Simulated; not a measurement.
A set of 12 reactions (redistribution), with CCSD(T)/CBS values in kJ/mol:

```tsv
reaction	ΔE
`CC[Si]F` + `N[SiH](F)Br` → `N[Si]F` + `CC[SiH](F)Br`	-68.8
`CO[SiH](F)O[SiH2]F` + `COC[SeH]` → `CO[SiH](F)OC` + `F[SiH2]OC[SeH]`	37.0
`P[SiH2]CCl` + `CC[BH][AlH2]` → `CC[SiH2]P` + `[AlH2][BH]CCl`	-10.8
`F[CH]([SiH3])[GaH2]` + `OC[AsH2]` → `[GaH2][AsH2]` + `OCC(F)[SiH3]`	-102.3
`[CH3][SbH2]` + `CS[SiH2][SiH3]` → `[CH3][SbH][SiH3]` + `CS[SiH3]`	-32.5
`B[SiH2]B(C)[SiH3]` + `C=N[SiH](C)Cl` → `B[SiH2][SiH](C)Cl` + `C=NB(C)[SiH3]`	-70.0
`NB(F)[O][GeH3]` + `BC(C)(F)Cl` → `B[C](F)(Cl)[GeH3]` + `COB(N)F`	130.8
`CCS[Si](O)(O)O` + `O[SiH2][CH2][SnH3]` → `O[SiH2]C[Si](O)(O)O` + `CC[S][SnH3]`	-28.0
`[InH2][I]` + `CBB(C)F` → `[F][InH][I]` + `CBBC`	69.9
`C[Se]B[SiH3]` + `C[SiH2]OP` → `C[SiH2]OB[SiH3]` + `C[Se]P`	-54.9
`N=[CH][AlH][F]` + `[AlH2][NH]CS` → `N=[CH][Al]([F])[SH]` + `C[NH][AlH2]`	-166.2
`BCBC` + `O[SiH](O)C[SiH](Cl)Cl` → `BCB(C)Cl` + `O[SiH](O)C[SiH2]Cl`	0.2
```

Program: an electronic-structure code. Geometries: PBE0-D4/def2-TZVP. ΔE: electronic, gas phase. CCSD(T)/CBS adds triple-zeta CCSD(T) − MP2 to the extrapolated MP2 energy (def2 sets, frozen cores). This one scheme is used for every species. DFT in def2-TZVPP. B3LYP here is the variant with VWN-RPA as its local correlation; programs differ in this. def2 core potentials past Kr. For As, Br, Ga, Ge, I, In, Sb, Se, Sn outer-core shells are correlated without core-valence functions, which leaves a few kJ/mol of doubt a bond. Scalar relativity is left out up to krypton. Each species was taken in one conformer, which may not be the lowest. Close contacts that the SMILES don't draw, and that count in the energies: Cl···B 2.18 Å in `[AlH2][BH]CCl`; Cl···B 2.25 Å in `B[SiH2][SiH](C)Cl`; Cl···B 2.08 Å in `BC(C)(F)Cl`; Cl···B 2.11 Å in `B[C](F)(Cl)[GeH3]`.

Question: Give the mean, mean absolute and largest difference (level minus CCSD(T)/CBS, kJ/mol) for: PBE0-D4, B3LYP-D4, ωB97M-V, B2PLYP, PBE, r2SCAN, B3LYP, MP2/def2-TZVPP, SCS-MP2/def2-TZVPP, CCSD/def2-TZVPP, HF/def2-QZVPP, SCS-MP2/def2-QZVPP, HF/CBS(def2), MP2/CBS(def2). (An estimate is asked.)

Answer: the program gave:
```csv
level,mean,mean absolute,largest
PBE0-D4,-2.7,5.1,-23.8
B3LYP-D4,-0.8,3.5,-9.0
ωB97M-V,-0.7,3.1,8.4
B2PLYP,-0.3,2.3,-4.4
PBE,-4.0,6.6,-35.5
r2SCAN,-2.2,4.0,-16.6
B3LYP,-0.7,3.4,-9.0
MP2/def2-TZVPP,-0.5,4.0,8.1
SCS-MP2/def2-TZVPP,1.2,2.4,6.5
CCSD/def2-TZVPP,2.0,3.4,12.0
HF/def2-QZVPP,6.5,11.2,53.6
SCS-MP2/def2-QZVPP,0.9,1.9,5.9
HF/CBS(def2),6.5,11.2,53.8
MP2/CBS(def2),-1.5,3.1,-8.3
```

The largest T1 diagnostic in the set is 0.015, for `C=NB(C)[SiH3]` (customary mark 0.02).

CCSD(T)/CBS is a level of theory with its own doubt, and the functionals carry their triple-zeta basis error, so these figures describe this set and don't rank the functionals.

Wall times of runs on species here (4 to 15 atoms): PBE0-D4/def2-TZVPP single point (48 runs), 0.9 to 13 s each on 2 to 4 threads, plus one NVIDIA H100 GPU for 6 of the runs; B97M-V/def2-TZVPP single point (27 runs), 2.7 to 17 s each on 2 to 4 threads, plus one NVIDIA H100 GPU for one of the runs; wB97M-V/def2-TZVPP single point (48 runs), 3.3 to 22 s each on 2 to 4 threads, plus one NVIDIA H100 GPU for 6 of the runs; CCSD(T)/def2-QZVPP single point (3 runs), 13 s to 3.8 min each on 2 threads, plus one NVIDIA H100 GPU for 2 of the runs; PBE0-D4/def2-TZVP relaxation (48 runs), 6.5 s to 3.3 min each on 2 to 4 threads, plus one NVIDIA H100 GPU for 8 of the runs; PBE0-D4/def2-TZVP vibrational analysis (26 runs), 18 s to 4.1 min each on 2 to 4 threads. They ran on various AMD EPYC, Arm Neoverse and Intel Xeon processors (where recorded). Some hosts and some GPUs were shared, and the program was a development build.
